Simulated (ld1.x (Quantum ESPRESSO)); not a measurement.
**Scattering properties, TM potential for copper**

ld1.x (Quantum ESPRESSO) 7.5 input, shortened:

```
&input
   title='Cu', zed=29., rel=2, dft='PZ', iswitch=3,
   config='[Ar] 3d10 4s0 4p0', rel_dist='average'
 /
 &inputp
   pseudotype=2, tm=.true., lloc=2,
   nlcc=.true.
 /
3
3S  1  0   2.00   0.00  1.20  1.20  0.0
3P  2  1   6.00   0.00  1.20  1.20  0.0
3D  3  2  10.00   0.00  1.10  1.10  0.0
 &test
   configts(1)='3s2 3p6 3d10 4s0 4p0'
 /
```

Open shells are filled in proportion to 2j + 1 (rel_dist='average').

The phase is arctan(r·u′/u) with u = r·R(r), unwrapped; energies in Ry, scanned from -11 to 5 Ry. A pole is an energy at which the radial function vanishes at the test radius. The pseudo phase is shifted by a multiple of π to meet the all-electron one at the reference energy, and phase errors are pseudo minus all-electron; the curves can meet again beyond the range given. Levels narrower than the energy grid can be missing from the lists of poles.

Q: For each channel, where are the poles, and over which energies does the pseudopotential scatter like the atom?

A:

| channel | radius (bohr) | reference energy (Ry) | poles, all-electron | poles, pseudo | unbroken range about the reference energy with phases within 0.05 rad | phase error 1 Ry above the reference energy (rad) |
| --- | --- | --- | --- | --- | --- | --- |
| s | 1.30 | -9.03 | -8.08 | -8.09, 3.13 | below -1.7 | -0.000 |
| p1/2 | 1.30 | -6.06 | -4.90 | -4.89 | below 3.2 | +0.002 |
| p3/2 | 1.30 | -5.87 | -4.65 | -4.63 | below 3.5 | +0.002 |
| d3/2 | 1.30 | -1.04 | 0.69 | 0.77 | below 4.5 | +0.011 |
| d5/2 | 1.30 | -1.02 | 0.73 | 0.77 | below 4.7 | +0.001 |

Phases in the d5/2 channel:

| E (Ry) | all-electron | pseudo |
| --- | --- | --- |
| -11.00 | 1.334 | 1.335 |
| -10.52 | 1.328 | 1.329 |
| -10.04 | 1.321 | 1.323 |
| -9.56 | 1.314 | 1.316 |
| -9.08 | 1.307 | 1.309 |
| -8.60 | 1.298 | 1.300 |
| -8.12 | 1.289 | 1.291 |
| -7.64 | 1.278 | 1.281 |
| -7.16 | 1.267 | 1.269 |
| -6.68 | 1.253 | 1.256 |
| -6.20 | 1.237 | 1.240 |
| -5.72 | 1.219 | 1.222 |
| -5.24 | 1.196 | 1.200 |
| -4.76 | 1.168 | 1.173 |
| -4.28 | 1.133 | 1.137 |
| -3.80 | 1.085 | 1.090 |
| -3.32 | 1.017 | 1.022 |
| -2.84 | 0.912 | 0.918 |
| -2.36 | 0.730 | 0.735 |
| -1.88 | 0.372 | 0.372 |
| -1.40 | -0.286 | -0.298 |
| -0.92 | -0.921 | -0.931 |
| -0.44 | -1.257 | -1.260 |
| 0.04 | -1.432 | -1.431 |
| 0.52 | -1.537 | -1.532 |
| 1.00 | -1.609 | -1.601 |
| 1.48 | -1.663 | -1.652 |
| 1.96 | -1.707 | -1.693 |
| 2.44 | -1.746 | -1.728 |
| 2.92 | -1.782 | -1.760 |
| 3.40 | -1.817 | -1.790 |
| 3.88 | -1.854 | -1.820 |
| 4.36 | -1.892 | -1.851 |
| 4.84 | -1.935 | -1.883 |

Cost: the calculation behind this needed 2.1 s of wall time on one thread (processor not recorded).
